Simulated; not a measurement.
Reactions of `C[BH][GeH2][SiH3]`.

Computed with an electronic-structure code on PBE0-D4/def2-TZVP structures; ΔE is electronic, products minus reactants. CCSD(T)/CBS is the MP2 limit (def2-TZVPP, def2-QZVPP) plus CCSD(T) − MP2 in def2-TZVPP, frozen cores. This one scheme is used for every species. Double bonds are as drawn, so ΔE can hold a change between cis and trans. DFT in def2-TZVPP. def2 core potentials past Kr. For Ge, In, Te outer-core shells are correlated without core-valence functions, which leaves a few kJ/mol of doubt a bond. Scalar relativity is left out up to krypton. Each species was taken in one conformer, which may not be the lowest.

```json
{"reaction": "`C[BH][GeH2][SiH3]` + `O[SiH](Cl)Cl` → `[SiH3]O[SiH](Cl)Cl` + `C[BH][GeH3]`", "CCSD(T)/CBS(def2) (kJ/mol)": "-78"}
{"reaction": "`C[BH][GeH2][SiH3]` + `S[CH2][GeH3]` → `[SiH3]S[CH2][GeH3]` + `C[BH][GeH3]`", "CCSD(T)/CBS(def2) (kJ/mol)": "-30"}
{"reaction": "`C[BH][GeH2][SiH3]` + `C[N](C)[In]([OH])[O][SiH3]` → `C[O][In]([O][SiH3])[N](C)C` + `[BH2][GeH2][SiH3]`", "CCSD(T)/CBS(def2) (kJ/mol)": "116"}
{"reaction": "`C[BH][GeH2][SiH3]` + CH₄ → `C[BH][GeH2][CH3]` + SiH₄", "CCSD(T)/CBS(def2) (kJ/mol)": "47"}
{"reaction": "`C[BH][GeH2][SiH3]` + `F[CH2][ZnH]` → `[CH3][Zn][CH2]F` + `[BH2][GeH2][SiH3]`", "CCSD(T)/CBS(def2) (kJ/mol)": "20"}
{"reaction": "`C[BH][GeH2][SiH3]` + `CN[SiH](C)F` → `C[SiH](F)N[SiH3]` + `C[BH][GeH2][CH3]`", "CCSD(T)/CBS(def2) (kJ/mol)": "?"}
{"reaction": "`C[BH][GeH2][SiH3]` + `C/N=C(\\N)O` → `N/C(O)=N\\[SiH3]` + `C[BH][GeH2][CH3]`", "CCSD(T)/CBS(def2) (kJ/mol)": "?"}
{"reaction": "`C[BH][GeH2][SiH3]` + H₂Te → `CB[TeH]` + `[SiH3][GeH3]`", "CCSD(T)/CBS(def2) (kJ/mol)": "-81"}
{"reaction": "`C[BH][GeH2][SiH3]` + `FCS` → `CBSCF` + `[SiH3][GeH3]`", "CCSD(T)/CBS(def2) (kJ/mol)": "?"}
{"reaction": "`C[BH][GeH2][SiH3]` + H₂ → `[BH2][GeH2][SiH3]` + CH₄", "CCSD(T)/CBS(def2) (kJ/mol)": "-15"}
```

(1) Fill in the missing values. (Best estimate.)

Largest T1 diagnostic: 0.015, for `C[O][In]([O][SiH3])[N](C)C`.

Results:

(1) Computed: `C[BH][GeH2][SiH3]` + `CN[SiH](C)F` → `C[SiH](F)N[SiH3]` + `C[BH][GeH2][CH3]`: -94.8 kJ/mol; `C[BH][GeH2][SiH3]` + `C/N=C(\N)O` → `N/C(O)=N\[SiH3]` + `C[BH][GeH2][CH3]`: -84.5 kJ/mol; `C[BH][GeH2][SiH3]` + `FCS` → `CBSCF` + `[SiH3][GeH3]`: -98.4 kJ/mol.

Wall times of runs on species here (2 to 20 atoms): PBE0-D4/def2-TZVPP single point (24 runs), 0.05 to 8.5 s each on 2 to 4 threads, plus one NVIDIA H100 GPU for 2 of the runs; MP2/def2-QZVPP single point (17 runs), 5.5 to 46 s each on 2 to 4 threads, plus one NVIDIA H100 GPU for 2 of the runs; PBE0-D4/def2-TZVP relaxation (24 runs), 0.15 to 80 s each on 2 to 4 threads, plus one NVIDIA H100 GPU for 2 of the runs; CCSD(T)/def2-TZVPP single point (22 runs), 0.1 s to 5.2 min each on 2 to 4 threads, plus one NVIDIA H100 GPU for 3 of the runs. They ran on various AMD EPYC, Arm Neoverse and Intel Xeon processors (where recorded). Some hosts and some GPUs were shared, and the program was a development build.
